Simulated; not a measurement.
Question: Lr4+, 99 electrons, occupied as [Rn] 5f13. Method: scalar-relativistic Kohn-Sham, PBE, spin-polarised, spherical densities, finite nucleus; open shells are filled with parallel spins first (spin-orbit coupling, left out, can overturn this in heavy ions); Fermi nuclear charge, rms radius 5.95 fm (estimated from 0.836 A^(1/3) + 0.57 fm); computed with a radial shooting solver on a logarithmic mesh with Libxc functionals. Some entries of the table are withheld. Estimate them.

| orbital | occ. | eigenvalue (eV) | r(max) (bohr) |
|---|---|---|---|
| 1s down | 1 | -153792.5 | 0.006493 |
| 1s up | 1 | -153792.5 | 0.006493 |
| 2s up | 1 | -30128.66 | 0.04015 |
| 2s down | 1 | -30128.66 | 0.04015 |
| 2p up | 3 | -23874.91 | 0.03566 |
| 2p down | 3 | -23874.90 | 0.03566 |
| 3s up | 1 | -7904.409 | 0.1147 |
| 3s down | 1 | -7904.236 | 0.1147 |
| 3p up | 3 | -6211.116 | 0.1206 |
| 3p down | 3 | -6210.929 | 0.1206 |
| 3d up | 5 | -4992.772 | 0.09921 |
| 3d down | 5 | -4992.623 | 0.09921 |
| 4s up | 1 | -2173.197 | 0.2543 |
| 4s down | 1 | -2173.087 | 0.2543 |
| 4p up | 3 | -1622.837 | 0.2777 |
| 4p down | 3 | -1622.748 | 0.2777 |
| 4d up | 5 | -1158.431 | 0.2801 |
| 4d down | 5 | -1158.330 | 0.2801 |
| 4f up | 7 | -698.0358 | 0.2385 |
| 4f down | 7 | -697.8722 | 0.2385 |
| 5s up | 1 | -542.6650 | 0.5143 |
| 5s down | 1 | -542.1753 | 0.5142 |
| 5p up | 3 | -364.5128 | 0.5788 |
| 5p down | 3 | -363.8997 | 0.5786 |
| 5d up | 5 | -202.9652 | (1) |
| 5d down | 5 | -202.2814 | (2) |
| 6s up | 1 | (3) | 1.065 |
| 6s down | 1 | (4) | 1.066 |
| 6p up | 3 | -70.7205 | 1.293 |
| 6p down | 3 | -70.3576 | 1.295 |
| 5f up | 7 | -55.4753 | 0.7576 |
| 5f down | 6 | -54.8291 | 0.7576 |

Answer: 
(1) 5d up r(max) (bohr): 0.6425
(2) 5d down r(max) (bohr): 0.6423
(3) 6s up eigenvalue (eV): -113.4516
(4) 6s down eigenvalue (eV): -112.9164

Time and hardware: the calculation behind this needed 0.36 s of wall time on one thread (processor not recorded).
